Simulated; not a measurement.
`C[SiH2]O[SiH2]F` + `CBC` → `CBC[SiH2]C` + `O[SiH2]F`  (formal exchange of groups at the Si–O bond)

Calculated with an electronic-structure code (gas phase, PBE0-D4/def2-TZVP geometries, no zero-point term in ΔE). CBS: MP2 limit from def2 TZ/QZ plus the TZ coupled-cluster correction, frozen cores. Functionals use def2-TZVPP. One conformer a species, not always the lowest.

| species | ωB97X-V energy (Eh) |
| --- | --- |
| `C[SiH2]O[SiH2]F` | -796.49351 |
| `CBC` | -105.28063 |
| `CBC[SiH2]C` | -435.27746 |
| `O[SiH2]F` | -466.45932 |

Work out ΔE.

ΔE = (-435.27746) + (-466.45932) − (-796.49351) − (-105.28063) = 0.03736 Eh = +1.02 eV. CCSD(T)/CBS gives +1.00 eV.

Largest T1 diagnostic among the species: 0.011.

In def2-TZVPP, CCSD(T) changes the Hartree–Fock value by −0.30 eV (the triples alone add −0.05 eV) and MP2 changes it by −0.31 eV. From PBE to PBE0 (25 % exact exchange), in def2-TZVPP and without D4, ΔE moves by +0.06 eV.

Wall times of runs on species here: CCSD(T)/def2-TZVPP single point (4 runs), 16 s to 11 min each. They ran on 2 to 4 threads of AMD EPYC 7R13 or Arm Neoverse N1 (where recorded). Some shared hosts; development build.
